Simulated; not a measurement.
`C[O][ZnH]` + `BNC` → `B[N](C)[ZnH]` + CH₃OH  (ligand exchange at a Zn–O bond)

Calculated with an electronic-structure code (gas phase, PBE0-D4/def2-TZVP geometries, no zero-point term in ΔE). CBS: MP2 limit from def2 TZ/QZ plus the TZ coupled-cluster correction, frozen cores. This one scheme is used for every species. Scalar relativity is left out up to krypton.

| species | MP2/CBS(def2) energy (Eh) |
| --- | --- |
| `C[O][ZnH]` | -1893.99661 |
| `BNC` | -121.13042 |
| `B[N](C)[ZnH]` | -1899.53588 |
| CH₃OH | -115.58363 |

**Question.** Work out ΔE.

**Answer.** ΔE = (-1899.53588) + (-115.58363) − (-1893.99661) − (-121.13042) = 0.00752 Eh = +19.7 kJ/mol. CCSD(T)/CBS gives +20.8 kJ/mol.

Largest T1 diagnostic among the species: 0.017.

In def2-TZVPP, CCSD(T) changes the Hartree–Fock value by −14.7 kJ/mol (the triples alone add −2.4 kJ/mol) and MP2 changes it by −15.8 kJ/mol. The D4 term adds −4.0 kJ/mol with B3LYP and −2.1 kJ/mol with PBE0; it sums over pairs of atoms, weighted by their polarisabilities, and B3LYP, whose exchange is more repulsive, gets the larger term.

B3LYP here is the variant with VWN-RPA as its local correlation; programs differ in this.

Wall-clock times of runs on species here (6 to 10 atoms): PBE0-D4/def2-TZVPP single point (4 runs), 0.85 to 2.2 s each; PBE0-D4/def2-TZVP vibrational analysis (3 runs), 28 to 59 s each. They ran on 2 to 4 threads of various AMD EPYC and Arm Neoverse processors (where recorded). Some hosts were shared, so the times are rough. The program was a development build.
